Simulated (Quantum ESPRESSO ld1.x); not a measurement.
The numbers below are computed, except where a source is named.
Q: The aim is the nobelium ion No2+ in [Rn] 5f14. This ld1.x (Quantum ESPRESSO 7.5) run was made with `OMP_NUM_THREADS=1 ld1.x < ld1.in > ld1.out`. Can the result be used? Name any fault.

```
 &input
    zed=102.0,
    iswitch=1,
    rel=2,
    dft='PBESOL',
    config='[Rn] 5f14',
    cau_fact=74.08,
    prefix='ld1',
    max_out_wfc=37,
    file_charge='ld1.rho',
 /
```

Output (excerpt):

```
     Program LD1 v.7.5 starts

 %%%%%%%%%%%%%%%%%%%%%%%%%%%%%%%%%%%%%%%%%%%%%%%%%%%%%%%%%%%%%%%%%%%%%%%%%%%%%%
     Error in routine dirsol (1):
     no classical turning point found
 %%%%%%%%%%%%%%%%%%%%%%%%%%%%%%%%%%%%%%%%%%%%%%%%%%%%%%%%%%%%%%%%%%%%%%%%%%%%%%

     stopping ...
```

A: No (crashed). The line at issue: rel=2 cau_fact=74.08. The program stops in dirsol with "no classical turning point found": with c below Z the Dirac equation of a point nucleus has no 1s solution. The sound input gives -32788.117 hartree.

Run times: of two timed runs behind this (1 unconverged or failed), the shorter lasted 0.53 s of wall time and the longer 0.64 s, on one thread of Intel Xeon at 2.6 GHz. The hosts were shared with other jobs.
